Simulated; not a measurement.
Results of a calculation; reference values are marked as such.
Mt, 109 electrons, occupied as [Rn] 5f14 6d7 7s2 (a chosen configuration; the ground configuration is not known). Level of theory: scalar-relativistic Kohn-Sham, LDA (Slater exchange, VWN5 correlation), spin-polarised, spherical densities, point nucleus; open shells are filled with parallel spins first (spin-orbit coupling, left out, can overturn this in heavy ions) (a radial shooting solver on a logarithmic mesh with Libxc functionals).

Unscreened Slater integrals over Kohn-Sham orbitals (eV). They are taken over the spin-up orbitals. Empty in this configuration: 7p.

integral     value
F0(6d,6d)   12.566
F2(6d,6d)   6.5243
F4(6d,6d)   4.3073
F0(6d,7s)   10.411
G2(6d,7s)   3.8715
F0(6d,5f)   16.036
F2(6d,5f)   4.5172
F4(6d,5f)   2.2090
G1(6d,5f)   1.6053
G3(6d,5f)   1.3977
G5(6d,5f)   1.1138
F0(6d,7p)   6.8615
F2(6d,7p)   2.1649
G1(6d,7p)   1.2443
G3(6d,7p)  0.89270
F0(7s,7s)   9.2991
F0(7s,5f)   11.937
G3(7s,5f)  0.48688
F0(7s,7p)   6.5815
G1(7s,7p)   2.9098
F0(5f,5f)   31.641
F2(5f,5f)   16.052
F4(5f,5f)   10.665
F6(5f,5f)   7.9098
F0(5f,7p)   7.2589
F2(5f,7p)  0.72863
G2(5f,7p)  0.15195
G4(5f,7p)  0.13628
F0(7p,7p)   5.4440
F2(7p,7p)   2.8315

Derived for the open shells (J is the average intra-shell exchange parameter used in DFT+U). 6d: Racah B = F2/49 - 5 F4/441 = 0.08431 eV, C = 35 F4/441 = 0.3419 eV, C/B = 4.05, F4/F2 = 0.660, J = (F2 + F4)/14 = 0.7737 eV.

The calculation behind this needed 0.58 s of wall time on one thread (processor not recorded).
